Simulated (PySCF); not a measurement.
ClF3H2OSi2, SMILES F[Si](F)(F)O[SiH2]Cl. Atoms are numbered in the order given.

```xyz
9

Si     1.0757    -0.6719     0.4750
F      1.5001    -1.8215     1.4907
F      1.7006    -1.0101    -0.9499
F      1.7053     0.7024     0.9799
O     -0.5326    -0.5804     0.4018
Si    -1.8810     0.3041     0.0095
Cl    -1.3752     1.6797    -1.4330
H     -2.8917    -0.6280    -0.5387
H     -2.3482     1.0282     1.2149
```

The structure is a stationary point at PBE0-D3(BJ)/def2-SVP. This is a generated structure with no PubChem entry under its InChIKey; it may be hypothetical. One conformer was computed; it need not be the lowest.

The numbers are results of HF/def2-TZVP (PySCF), not measurements.

ESP charges are fitted to the potential on shells at 1.4 to 2.0 van der Waals radii. Atomic charges (e):

```tsv
atom	Löwdin	meta-Löwdin	ESP fit
Si1	-0.06	2.02	1.27
F2	0.00	-0.53	-0.34
F3	-0.01	-0.53	-0.34
F4	-0.01	-0.54	-0.34
O5	-0.01	(withheld)	-0.42
Si6	-0.01	(withheld)	0.33
Cl7	0.21	-0.33	-0.14
H8	-0.05	(withheld)	-0.01
H9	-0.05	(withheld)	-0.01
```

Task: Fill in the missing entries. (An estimate is asked for; the answer gives what the named calculation found.)

Result: 
- O5, meta-Löwdin: -0.92
- Si6, meta-Löwdin: 1.10
- H8, meta-Löwdin: -0.13
- H9, meta-Löwdin: -0.14

Task: Give the Mayer and Wiberg (Löwdin basis) orders of the bonds. (The exact figures need the calculation; the answer reports its results.)

Result: 
```tsv
bond	Mayer	Wiberg
Si1–F2	1.05	1.66
Si1–F3	1.04	1.66
Si1–F4	1.03	1.66
Si1–O5	1.15	1.59
O5–Si6	1.01	1.48
Si6–Cl7	1.09	1.81
Si6–H8	0.97	0.96
Si6–H9	0.97	0.96
```
